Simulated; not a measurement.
def2 core potentials replace the inner electrons of In.

Z-matrix (Å, degrees):
```
In
P 1 2.5235
H 2 1.4358 1 103.97
P 1 2.5235 2 109.99 3 -175.96
H 4 1.4358 1 104.05 2 175.58
P 1 2.5634 2 109.21 3 64.05
H 6 1.4332 1 105.10 2 -170.85
H 6 1.4333 7 97.33 1 -107.77
In 2 2.5664 3 105.82 1 -116.85
H 9 1.7352 2 118.90 3 -53.33
P 9 2.5459 10 121.01 2 128.12
H 11 1.4355 9 103.35 10 48.72
In 11 2.5459 12 103.27 9 -123.31
H 13 1.7351 11 120.79 12 -48.72
P 1 2.6551 2 110.46 3 -54.11
H 15 1.4316 1 110.15 2 172.77
H 15 1.4316 16 97.63 1 114.98
In 15 2.6129 16 108.05 17 112.10
H 18 1.7301 15 117.99 16 -52.66
P 18 2.5907 19 121.57 15 -118.29
H 20 1.4327 18 105.19 19 49.57
H 20 1.4327 21 96.64 18 106.59
P 18 2.5907 19 121.58 15 118.47
H 23 1.4329 18 103.96 19 52.33
H 23 1.4330 24 96.61 18 107.56
In 4 2.7216 5 113.78 1 -120.36
H 26 1.7398 4 101.25 5 -59.14
P 26 2.5293 27 120.99 4 110.98
In 28 2.5292 26 117.18 27 -177.12
H 29 1.7400 28 121.06 26 176.91
P 29 2.5725 30 114.69 2 114.45
H 31 1.4345 29 106.18 30 -51.35
In 31 2.5427 32 104.91 29 127.83
H 33 1.7364 31 121.45 32 47.95
P 33 2.5426 34 121.53 6 111.85
H 35 1.4346 33 104.84 34 -48.10
In 28 2.5832 29 112.83 30 43.43
H 37 1.7410 28 111.04 29 -37.76
H 37 1.7413 38 128.73 11 -111.81
In 28 2.6775 29 104.52 30 -68.92
H 40 1.7461 28 104.49 29 51.77
H 40 1.7465 41 126.30 28 -120.19
P 40 2.6195 41 108.97 42 -132.87
H 43 1.4371 40 99.92 41 70.09
In 43 2.6026 44 100.04 40 -120.33
H 45 1.7432 43 111.47 44 69.94
H 45 1.7462 46 126.55 35 -119.54
In 43 2.6033 44 99.98 45 -119.18
H 48 1.7431 43 111.35 44 -70.41
H 48 1.7458 49 126.60 31 119.66
```
Charge 0, spin multiplicity 1.

Task: Estimate the HOMO, vertical ionisation energy (Delta-SCF), dipole moment, total energy, HOMO–LUMO gap and LUMO that PBE-D3(BJ)/def2-SVP returns for this input.

Result: 
The HOMO is -5.15 eV and the vertical ionisation energy (Delta-SCF) is 6.73 eV. The dipole moment is 22.07 D and the total energy is -5860.6838 Ha. The HOMO–LUMO gap is 2.32 eV and the LUMO is -2.83 eV.
